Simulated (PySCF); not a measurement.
# Radial density of Am⁷¹⁺ (americium, charge +71)

BP86, [Ar] 3d6, high-spin 5D determinant. Computed with PySCF 2.14 in an uncontracted even-tempered set (17 s from 23 bohr⁻², ratio 2.5; 13 p from 30 bohr⁻², ratio 2.5; 7 d from 30 bohr⁻², ratio 2.5; 4 f from 110 bohr⁻², ratio 2.7; 3 g from 170 bohr⁻², ratio 2.7), with scalar relativity by spin-free X2C-1e.

```json
{"r (bohr)": "0.0112", "4πr²ρ (e/bohr)": "131.8", "4πr²(ρα − ρβ)": "0.0161"}
{"r (bohr)": "0.0189", "4πr²ρ (e/bohr)": "120.8", "4πr²(ρα − ρβ)": "0.2471"}
{"r (bohr)": "0.0317", "4πr²ρ (e/bohr)": "168.7", "4πr²(ρα − ρβ)": "2.2682"}
{"r (bohr)": "0.0534", "4πr²ρ (e/bohr)": "150.3", "4πr²(ρα − ρβ)": "12.7078"}
{"r (bohr)": "0.0898", "4πr²ρ (e/bohr)": "112.0", "4πr²(ρα − ρβ)": "32.5634"}
{"r (bohr)": "0.151", "4πr²ρ (e/bohr)": "98.65", "4πr²(ρα − ρβ)": "23.1072"}
{"r (bohr)": "0.254", "4πr²ρ (e/bohr)": "8.520", "4πr²(ρα − ρβ)": "1.9112"}
{"r (bohr)": "0.427", "4πr²ρ (e/bohr)": "0.03125", "4πr²(ρα − ρβ)": "0.0086"}
```

Densities and radii are taken from the X2C orbitals without a picture-change correction, which distorts them close to the nucleus.

Spin-orbit coupling is strong in this species (close to jj coupling), so the high-spin LS determinant is a model state, not a physical level.
